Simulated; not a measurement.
A set of 12 reactions (substitution), with CCSD(T)/CBS values in kJ/mol:

```json
{"reaction": "`[CH3][SnH2][I]` + `[OH][GeH2][SeH]` → `C[O][GeH2][SeH]` + `[SnH3][I]`", "ΔE": "92.1"}
{"reaction": "`C/C(O)=C/N` + H–F → `C/C(F)=C/N` + H₂O", "ΔE": "17.7"}
{"reaction": "`CC(N)C=N` + `N[SiH]([SiH3])Cl` → `CN[SiH]([SiH3])Cl` + `N=CCN`", "ΔE": "44.8"}
{"reaction": "`N#CCC(=N)I` + HBr → `N=C(Br)I` + `CC#N`", "ΔE": "22.5"}
{"reaction": "`C[CH](C)[Al]([NH2])[CH](C)C` + `N[SiH](N)O` → `CN[SiH](N)O` + `C[CH2][Al]([NH2])[CH](C)C`", "ΔE": "33.9"}
{"reaction": "`N/C(F)=N/CF` + `N[SiH](O)F` → `N[SiH](F)OCF` + `N=C(N)F`", "ΔE": "5.2"}
{"reaction": "`[SnH3][CH]1O[SiH2]1` + CH₃OH → `COC1O[SiH2]1` + `[SnH4]`", "ΔE": "31.2"}
{"reaction": "`C/C=[CH]\\[GaH2]` + `[OH][Mo](=[S])(=[S])[Cl]` → `C[O][Mo](=[S])(=[S])[Cl]` + `C=[CH][GaH2]`", "ΔE": "47.6"}
{"reaction": "`CCB(N)F` + `C[NH][AlH][OH]` → `C[N](C)[AlH][OH]` + `CB(N)F`", "ΔE": "17.5"}
{"reaction": "`CC(N)=C(O)O` + `CBBO` → `CBBOC` + `NC=C(O)O`", "ΔE": "48.5"}
{"reaction": "`N=C1CC1N` + HCl → `N=C1CC1Cl` + NH₃", "ΔE": "-7.3"}
{"reaction": "`NCO[SiH2]N` + H–F → `N[SiH2]OCF` + NH₃", "ΔE": "5.9"}
```

Isolated molecules relaxed with PBE0-D4/def2-TZVP; ΔE leaves out vibrations. CCSD(T)/CBS adds triple-zeta CCSD(T) − MP2 to the extrapolated MP2 energy (def2 sets, frozen cores). This one scheme is used for every species. Double bonds are as drawn, so ΔE can hold a change between cis and trans. DFT in def2-TZVPP. B3LYP here is the variant with VWN-RPA as its local correlation; programs differ in this. Elements past krypton have def2 core potentials. For Br, Ga, Ge, I, Mo, Se, Sn outer-core shells are correlated without core-valence functions, which leaves a few kJ/mol of doubt a bond. Scalar relativity is left out up to krypton. Each species was taken in one conformer, which may not be the lowest.

(1) Give the mean, mean absolute and largest difference (level minus CCSD(T)/CBS, kJ/mol) for: PBE0-D4, B3LYP-D4, ωB97X-V, B2PLYP, PBE, PBE0, B3LYP, SCS-MP2/def2-TZVPP, CCSD/def2-TZVPP, CCSD(T)/def2-TZVPP, HF/def2-QZVPP, SCS-MP2/def2-QZVPP, HF/CBS(def2), MP2/CBS(def2). (Estimate.)

The largest T1 diagnostic in the set is 0.024, for `[OH][Mo](=[S])(=[S])[Cl]` (customary mark 0.02).

CCSD(T)/CBS is a level of theory with its own doubt, and the functionals carry their triple-zeta basis error, so these figures describe this set and don't rank the functionals.

## Answers

(1) The calculation gave: 
| level | mean | mean absolute | largest |
| --- | --- | --- | --- |
| PBE0-D4 | -3.9 | 4.7 | -14.0 |
| B3LYP-D4 | -7.3 | 7.3 | -15.2 |
| ωB97X-V | -6.0 | 6.4 | -18.4 |
| B2PLYP | -5.4 | 5.4 | -12.4 |
| PBE | -6.5 | 7.1 | -16.2 |
| PBE0 | -4.6 | 5.6 | -15.1 |
| B3LYP | -8.5 | 8.5 | -17.5 |
| SCS-MP2/def2-TZVPP | -2.0 | 2.3 | -5.1 |
| CCSD/def2-TZVPP | -2.2 | 3.4 | -10.0 |
| CCSD(T)/def2-TZVPP | -1.9 | 3.0 | -9.3 |
| HF/def2-QZVPP | -9.3 | 11.1 | -21.5 |
| SCS-MP2/def2-QZVPP | -0.8 | 0.9 | -3.3 |
| HF/CBS(def2) | -9.3 | 11.1 | -21.3 |
| MP2/CBS(def2) | 3.2 | 4.4 | 9.9 |

Wall times of runs on species here (2 to 24 atoms): PBE0-D4/def2-TZVPP single point (46 runs), 0.15 to 31 s each on 2 to 4 threads, plus one NVIDIA H100 GPU for 2 of the runs; B3LYP-D4/def2-TZVPP single point (46 runs), 0.25 to 19 s each on 2 to 4 threads, plus one NVIDIA H100 GPU for 2 of the runs; CCSD(T)/def2-QZVPP single point (9 runs), 0.75 to 87 s each on 2 to 4 threads, plus one NVIDIA H100 GPU for 2 of the runs; MP2/def2-QZVPP single point (37 runs), 4.3 to 33 s each on 2 to 4 threads, plus one NVIDIA H100 GPU for 3 of the runs; CCSD(T)/def2-TZVPP single point (46 runs), 0.25 s to 6.5 min each on 2 to 4 threads, plus one NVIDIA H100 GPU for 5 of the runs; PBE0-D4/def2-TZVP vibrational analysis (40 runs), 0.8 s to 6.6 min each on 2 to 4 threads. They ran on various AMD EPYC, Arm Neoverse and Intel Xeon processors (where recorded). Some hosts and some GPUs were shared, and the program was a development build.
